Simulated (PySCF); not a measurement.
The aim was a calculation of CHF2 (SMILES F[CH]F), doublet, at a GFN2-xTB geometry with DF-MP2/def2-SVP run with PySCF.

PySCF was given this input:
```python
from pyscf import gto, scf, mp

mol = gto.Mole()
mol.atom = '''
    C     0.064014   -0.000538    0.500388
    F    -0.080716    1.095665   -0.231130
    F    -0.060291   -1.095920   -0.236100
    H     0.884973    0.005520    1.202744
'''
mol.basis = 'def2-svp'
mol.charge = 0
mol.spin = 1
mol.verbose = 3
mol.build()

mf = scf.UHF(mol)
mf = mf.density_fit(auxbasis='def2-universal-jkfit')
mf.kernel()

pt = mp.MP2(mf)
pt.kernel()
print('E(MP2) = %.10f' % pt.e_tot)
```

It wrote (shortened):

```
converged SCF energy = -237.075228479164  <S^2> = 0.75592128  2S+1 = 2.0059125
E(DFUMP2) = -237.560399648695  E_corr = -0.485171169531215
E(SCS-DFUMP2) = -237.542911451004  E_corr = -0.467682971840162
E(MP2) = -237.5603996487
```

Diagnose this run.

frozen was left out, so core electrons are correlated in a valence basis. The run ends without an error, but with the wrong result: -237.56040 Eh against -237.55364 Eh for the correct input (-4.24 kcal/mol). Signs: MP2 correlation energy -0.4852 Eh in place of -0.4784 Eh. Mend: frozen=3.
```diff
-pt = mp.MP2(mf)
+pt = mp.MP2(mf, frozen=3)
 pt.kernel()
```
